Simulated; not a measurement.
`[AlH2][S][AlH][SiH3]` + `[CH2]1[NH][AlH]1` → `[AlH2][N]1[CH2][AlH]1` + `[SiH3][AlH][SH]` at 298.15 K and 1 bar (ligand exchange at the Al–S bond).

Program: an electronic-structure code. Geometries: PBE0-D4/def2-TZVP. ΔE: electronic, gas phase. CCSD(T)/CBS is the MP2 limit (def2-TZVPP, def2-QZVPP) plus CCSD(T) − MP2 in def2-TZVPP, frozen cores. Each species was taken in one conformer, which may not be the lowest. Close contacts that the SMILES don't draw, and that count in the energies: H···Al 2.01 Å in `[AlH2][S][AlH][SiH3]`.

```tsv
species	CCSD(T)/CBS energy (Eh)	H − E (kJ/mol)	S (J/(mol·K))
`[AlH2][S][AlH][SiH3]`	-1174.55075	150.9	369.1
`[CH2]1[NH][AlH]1`	-337.12157	139.0	270.1
`[AlH2][N]1[CH2][AlH]1`	-579.76217	154.8	327.9
`[SiH3][AlH][SH]`	-931.90162	127.0	341.4
```

H − E and S are ideal-gas, rigid-rotor, harmonic terms from PBE0-D4/def2-TZVP, for one conformer and one mirror image of each species. 1 Eh = 2625.50 kJ/mol, R = 8.31446 J/(mol·K).

**Question.** By hand: ΔE, ΔH, ΔS and ΔG.

**Answer.** ΔE = (-579.76217) + (-931.90162) − (-1174.55075) − (-337.12157) = 0.00853 Eh = 22.4 kJ/mol. Δ(H − E) = 154.8 + 127.0 − 150.9 − 139.0 = -8.1, so ΔH = 14.3 kJ/mol. ΔS = 327.9 + 341.4 − 369.1 − 270.1 = 30.1 J/(mol·K). ΔG = 14.3 − 298.15 × (30.1)/1000 = 5.3 kJ/mol.

**Question.** By hand: the equilibrium constant, and the temperature at which ΔG would vanish if ΔH and ΔS stayed fixed.

**Answer.** log₁₀ K = −ΔG/(RT ln 10) = -0.9. ΔG = 0 at ΔH/ΔS = 475 K.

TΔS isn't small against ΔH here. The sign of ΔG lies within the doubt. A doubt of 5 kJ/mol in ΔE shifts log₁₀ K by 0.9 here. Other conformers and mirror images would add mixing entropy, several J/(mol·K) or more a flexible species. Modes under 60 cm⁻¹, often nearly free rotors, make the harmonic entropy too high. These are equilibria of isolated gas molecules and say nothing of rates. Largest T1 diagnostic: 0.015 (customary marks: 0.02 for closed shells, 0.045 for open ones).

Wall times of runs on species here (7 to 10 atoms): PBE0-D4/def2-TZVPP single point (4 runs), 1.4 to 8.5 s each; MP2/def2-QZVPP single point (4 runs), 7.5 to 48 s each; PBE0-D4/def2-TZVP relaxation (4 runs), 12 s to 2.3 min each; CCSD(T)/def2-TZVPP single point (4 runs), 11 s to 10 min each; PBE0-D4/def2-TZVP vibrational analysis (4 runs), 42 s to 4.4 min each. They ran on 2 threads of Arm Neoverse V1 or Arm Neoverse V2. The hosts were shared, and the program was a development build.
